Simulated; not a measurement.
Results of a calculation; reference values are marked as such.
Valence configurations of Rf+ (all share [Rn]). Level of theory: scalar-relativistic Kohn-Sham, PBEsol, spin-polarised, spherical densities, finite nucleus; open shells are filled with parallel spins first (spin-orbit coupling, left out, can overturn this in heavy ions); Fermi nuclear charge, rms radius 5.95 fm (estimated from 0.836 A^(1/3) + 0.57 fm) (a radial shooting solver on a logarithmic mesh with Libxc functionals). Energies are relative to 5f14 6d1 7s2; eigenvalues in eV for spin up.

valence               E (eV)  moment (Bohr magnetons)    e(5f)    e(6d)   e(7p)    e(7s)
5f14 6d1 7s2           0.000                        1  -25.967   -9.729       -  -12.782
5f13 6d1 7s2 7p1      22.875                        3  -35.287  -13.651  -8.191  -15.458
5f14 6d1 7s1 7p1       5.188                        3  -27.759  -11.416  -7.714  -14.344
5f13.5 6d1 7s2 7p0.5  10.574                        2  -30.600  -11.686  -7.374  -14.154
5f14 6d1 7p2          11.860                        3  -29.558  -12.609  -8.517        -
5f14 7s2 7p1           3.650                        1  -29.404        -  -7.849  -14.497
5f14 6d1.5 7s0.5 7p1   6.670                        3  -27.044  -11.014  -7.542  -14.028
5f14 6d2 7s1           1.898                        3  -24.504   -9.314       -  -12.676
5f14 6d3               5.323                        3  -23.253   -8.594       -        -
5f14 6d1 7s1.5 7p0.5   2.719                        2  -26.904  -10.616  -7.171  -13.618

NIST lists [Rn] 5f14 6d1 7s2 as the ground configuration; this level of theory agrees among the configurations tried. The energies are those of spherical high-spin densities, not of single terms.

Time and hardware: 10 timed runs behind this needed 0.35 to 0.38 s of wall time each (median 0.36 s), on one thread (processor not recorded).
